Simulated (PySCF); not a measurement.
IK (SMILES [K][I]), singlet, geometry from GFN2-xTB (such geometries of metal compounds can be far from the true shape) (all electrons, no relativity).

The PySCF input:
```python
from pyscf import gto, scf, dft

mol = gto.Mole()
mol.atom = '''
    K    -0.000000   -0.000000   -2.323816
    I     0.000000    0.000000    0.833066
'''
mol.basis = 'sto-3g'
mol.charge = 0
mol.spin = 0
mol.verbose = 4
mol.build()

mf = dft.RKS(mol)
mf.xc = 'b97m_v'
mf.kernel()
```

Question: What is the computed number of basis functions (B97M-V/STO-3G in PySCF)?

Answer: 40

Question: What is the computed HOMO energy (B97M-V/STO-3G)?

Answer: -1.51 eV

Question: Predict the dipole moment from B97M-V/STO-3G.

Answer: 9.29 D

Question: Predict the total energy from B97M-V/STO-3G.

Answer: -7446.245447 Ha

Question: What HOMO-LUMO gap does B97M-V/STO-3G give?

Answer: 1.84 eV

Question: Roughly what does it cost on one core?

Answer: around 40 core-seconds (rough).
